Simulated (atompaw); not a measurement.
## aluminium (Al): PAW (atompaw) pseudisation with PBEsol, scalar-relativistic reference atom.

Al, PAW, made with atompaw 4.2.0.5 (PBEsol, scalar-relativistic). Core [Ne], reference 3s1 3p0 (charge +2). Waves: 3s (bound): rc 1.45 bohr; 3s channel at 3.5 Ry: rc 2.20 bohr; 3p (bound, empty): rc 2.20 bohr; 3p channel at 1.25 Ry: rc 2.20 bohr; 3d channel at 0.15 Ry: rc 2.20 bohr. Local part: bessel scheme, radius 1.60 bohr. Core correction: smooth core density matched at 1.75 bohr. Augmentation charge: besselshape compensation charge, radius 2.15 bohr; PAW radius 2.20 bohr; waves and projectors: custom polynom vanderbiltortho.

All-electron outer shells of the reference configuration (PBEsol, scalar-relativistic, ld1.x):

```json
{"shell": "3s", "level (eV)": "-23.65", "outermost node (bohr)": "0.79", "outermost maximum (bohr)": "1.91"}
{"shell": "3p", "level (eV)": "-17.14", "outermost node (bohr)": "0.80", "outermost maximum (bohr)": "2.19"}
```

Task: Does this generation succeed?

Result: No. atompaw 4.2.0.5 stopped with "atompaw: The overlap operator has at least one negative eigenvalue!": the overlap operator built from these waves and projectors is not positive definite.

Run time: the atompaw run behind this lasted 0.31 s of wall time on one thread (processor not recorded).
